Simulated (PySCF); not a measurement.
# Ionisation energy of No⁸⁸⁺ by level of theory

No⁸⁸⁺ [Ne] 3s2 3p2 (3P) → No⁸⁹⁺ [Ne] 3s2 3p1 (2P), as a difference of total energies. Computed with PySCF 2.14 in an even-tempered Gaussian basis (16 s from 35 bohr⁻², ratio 2.5; 13 p from 45 bohr⁻², ratio 2.5; 4 d from 170 bohr⁻², ratio 2.7; 4 f from 250 bohr⁻², ratio 2.7), with scalar relativity by spin-free X2C-1e. Correlated levels: outer shells: 1s2 frozen; virtual orbitals above 40 to 60 times the deepest correlated orbital energy dropped. The calculations carry no spin-orbit coupling.

```json
{"method": "UHF", "ionisation energy (eV)": "13698.4"}
{"method": "LDA", "ionisation energy (eV)": "13697.8"}
{"method": "PBE", "ionisation energy (eV)": "13700.5"}
{"method": "PBE0", "ionisation energy (eV)": "13700.3"}
{"method": "r2SCAN", "ionisation energy (eV)": "13701.8"}
{"method": "BHandHLYP", "ionisation energy (eV)": "13700.8"}
{"method": "MN15", "ionisation energy (eV)": "13716.1"}
{"method": "MP2 (outer shells)", "ionisation energy (eV)": "13699.3"}
{"method": "SCS-MP2 (outer shells)", "ionisation energy (eV)": "13699.1"}
```

Spin-orbit coupling is strong in these open shells (close to jj coupling). The scalar numbers leave it out and a first-order estimate fails, so it can dominate the gap to the real levels.

Breit and QED terms and the two-electron picture change are absent.

For comparison: 15000 ± 300 eV (theoretical estimate listed by NIST; NIST Atomic Spectra Database, ionization energies).
